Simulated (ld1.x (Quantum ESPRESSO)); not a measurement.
# Pseudopotential generation for plutonium (Pu): PAW, LDA (PZ), fully relativistic.

* Element: plutonium
* Generator: ld1.x (Quantum ESPRESSO) 7.5
* Type: PAW
* Functional: LDA (PZ)
* Relativity: fully relativistic
* Frozen core: [Xe] 4f14 5d10
* Valence charge: 16
* Reference configuration: 5f5 6s2 6p6 6d0 7s0 7p0 (charge +3)
* Partial waves: 6s (bound): rcut 1.75, rcutus 1.90 bohr; 7s (bound, empty): rcut 1.75, rcutus 1.90 bohr; 6p (bound): rcut 2.15, rcutus 2.45 bohr; 7p (bound, empty): rcut 2.15, rcutus 2.45 bohr; 6d (bound, empty): rcut 2.40, rcutus 2.75 bohr; 6d channel at 0.35 Ry: rcut 2.40, rcutus 2.75 bohr; 5f (bound): rcut 0.85, rcutus 1.05 bohr; 5f channel at -1.75 Ry: rcut 0.85, rcutus 1.05 bohr
* Local potential: all-electron potential smoothed inside 1.65 bohr (lloc = -1)
* Core correction: Bessel-smoothed model core, default radius (core density twice the valence density)
* Augmentation charge: GAUSS, radius 0.65 bohr

Open shells are filled in proportion to 2j + 1 (rel_dist='average').

All-electron outer shells of the reference configuration (LDA (PZ), scalar-relativistic, ld1.x):

```json
{"shell": "5p", "level (eV)": "-250.82", "outermost node (bohr)": "0.39", "outermost maximum (bohr)": "0.67"}
{"shell": "5d", "level (eV)": "-133.68", "outermost node (bohr)": "0.41", "outermost maximum (bohr)": "0.76"}
{"shell": "6s", "level (eV)": "-75.71", "outermost node (bohr)": "0.75", "outermost maximum (bohr)": "1.28"}
{"shell": "6p", "level (eV)": "-47.96", "outermost node (bohr)": "0.85", "outermost maximum (bohr)": "1.54"}
{"shell": "5f", "level (eV)": "-28.59", "outermost node (bohr)": "0.42", "outermost maximum (bohr)": "0.98"}
{"shell": "6d", "level (eV)": "-22.98", "outermost node (bohr)": "1.02", "outermost maximum (bohr)": "2.13"}
{"shell": "7s", "level (eV)": "-22.70", "outermost node (bohr)": "1.64", "outermost maximum (bohr)": "2.91"}
{"shell": "7p", "level (eV)": "-16.19", "outermost node (bohr)": "2.01", "outermost maximum (bohr)": "3.60"}
```

(1) Does the generator finish with these settings?

Answers

(1) No. ld1.x (Quantum ESPRESSO) 7.5 stopped with "new_paw_hamiltonian: negative rho": the spherical valence density built from the smooth waves and the augmentation charge turned negative at some radius.

Cost: the run behind this lasted 0.28 s of wall time on one thread (processor not recorded).
